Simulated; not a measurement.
All-electron atom: Hg3+ in [Xe] 4f14 5d8 6p1 (not the ground configuration).

All-electron calculation, Dirac Kohn-Sham, PBE, spin-unpolarised, spherical densities, finite nucleus; open shells are shared between the two j in proportion to 2j + 1; Fermi nuclear charge, rms radius 5.4648 fm. Program: a radial shooting solver on a logarithmic mesh with Libxc functionals.

Energy parts (eV):
| part | energy |
|---|---|
| total | -534819.35 |
| kinetic | 616555.70 |
| electron-nucleus | -1345858.41 |
| Hartree | 204612.61 |
| exchange-correlation | -10129.26 |

Orbitals (lengths in bohr, moments of r in powers of bohr; <r^-3> diverges for s and p1/2):
orbital      occ.  eigenvalue (eV)       <r^4>  <r^-3>      <r>   <1/r>
1s1/2           2        -83036.70   3.998e-07       -  0.01659   97.50
2s1/2           2        -14739.17  0.00005791       -  0.06926   24.02
2p1/2           2        -14147.60  0.00003430       -  0.05692   23.98
2p3/2           4        -12200.04  0.00005385   21440  0.06560   19.41
3s1/2           2        -3528.215    0.002101       -   0.1801   8.814
3p1/2           2        -3260.709    0.001827       -   0.1704   8.729
3p3/2           4        -2829.317    0.002546    5010   0.1863   7.537
3d3/2           4        -2384.798    0.001683   876.4   0.1621   7.436
3d5/2           6        -2292.354    0.001859   723.1   0.1670   7.166
4s1/2           2        -807.2261     0.04681       -   0.3991   3.734
4p1/2           2        -692.3252     0.04976       -   0.4011   3.625
4p3/2           4        -588.1553     0.06861    1214   0.4353   3.212
4d3/2           4        -399.9729     0.08111   191.2   0.4424   3.011
4d5/2           6        -380.5470     0.08936   154.1   0.4535   2.917
4f5/2           6        -138.3860      0.1535   32.73   0.4787   2.555
4f7/2           8        -134.1882      0.1625   31.07   0.4854   2.518
5s1/2           2        -157.6824       1.180       -   0.8986   1.530
5p1/2           2        -119.5118       1.628       -   0.9641   1.408
5p3/2           4        -100.8626       2.339   214.3    1.055   1.259
5d3/2         3.2         -48.2479       6.827   22.03    1.330  0.9817
5d5/2         4.8         -46.0629       7.722   17.39    1.371  0.9490
6p1/2    0.333333         -27.8448       72.43       -    2.508  0.5087
6p3/2    0.666667         -25.3453       98.95   29.13    2.721  0.4651

The highest occupied level is 6p3/2 at -25.345 eV. Summed over all electrons, <r^2> = 42.21 bohr^2, which gives a Langevin (diamagnetic) susceptibility term of -33.4 x 10^-6 cm^3/mol. The electron density at the nucleus is 2.324e+06 e/bohr^3.

The run behind this took 0.16 s of wall time on one thread (processor not recorded).
